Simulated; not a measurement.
Reactions of F₃HOSi (`O[Si](F)(F)F`).

Gas-phase electronic energies from the program, PBE0-D4/def2-TZVP geometries. CBS: MP2 limit from def2 TZ/QZ plus the TZ coupled-cluster correction, frozen cores. This one scheme is used for every species, atoms too. Functionals use def2-TZVPP. No spin–orbit coupling; open shells (•) take unrestricted orbitals. Spin–orbit coupling would lower the free atoms: a little for F. For Br, Se outer-core shells are correlated without core-valence functions, so the limit isn't a true one: a few kJ/mol of doubt a bond, and 10 to 20 or more in all where bonds break to atoms. Scalar relativity is left out up to krypton. One conformer a species, not always the lowest.

```csv
reaction,CCSD(T)/CBS(def2) (kJ/mol)
`O[Si](F)(F)F` + F• → `[O][Si](F)(F)F`• + H–F,-33
`O[Si](F)(F)F` + `CC[Si](F)(F)F` → `F[Si](F)(F)[Si](F)(F)F` + ethanol,?
`O[Si](F)(F)F` + H₂Se → `F[Si](F)(F)[SeH]` + H₂O,57
`O[Si](F)(F)F` + `[CH3]`• → `[O][Si](F)(F)F`• + CH₄,90
`O[Si](F)(F)F` → H• + `[O][Si](F)(F)F`•,563
`O[Si](F)(F)F` + `N[SiH](O)O` → `O[SiH](O)N[Si](F)(F)F` + H₂O,?
`O[Si](F)(F)F` + tert-butylamine → `CC(C)(C)N[Si](F)(F)F` + H₂O,35
`O[Si](F)(F)F` + `CC1=CN1` → `F[SiH](F)F` + `CC1=C(O)N1`,180
`O[Si](F)(F)F` + `O[SiH2]CBr` → `O[SiH2]C[Si](O)(F)F` + `FBr`,?
`O[Si](F)(F)F` + `F[C](F)F`• → `[O][Si](F)(F)F`• + trifluoromethane,84
```

(1) Fill in the missing values. (An estimate is asked.)

Largest T1 diagnostic: 0.014, for `F[C](F)F`•.

Results:

(1) The calculation gave: `O[Si](F)(F)F` + `CC[Si](F)(F)F` → `F[Si](F)(F)[Si](F)(F)F` + ethanol: +243.3 kJ/mol; `O[Si](F)(F)F` + `N[SiH](O)O` → `O[SiH](O)N[Si](F)(F)F` + H₂O: +24.8 kJ/mol; `O[Si](F)(F)F` + `O[SiH2]CBr` → `O[SiH2]C[Si](O)(F)F` + `FBr`: +308.5 kJ/mol.

Wall-clock times of runs on species here (2 to 19 atoms): PBE0-D4/def2-TZVPP single point (23 runs), 0.15 to 15 s each on 2 to 5 threads, plus one NVIDIA H100 GPU for 3 of the runs; PBE0-D4/def2-TZVP vibrational analysis (21 runs), 0.8 s to 5.1 min each on 2 to 4 threads, plus one NVIDIA H100 GPU for 2 of the runs. They ran on various AMD EPYC, Arm Neoverse and Intel Xeon processors (where recorded). Some hosts and some GPUs were shared, and the program was a development build.
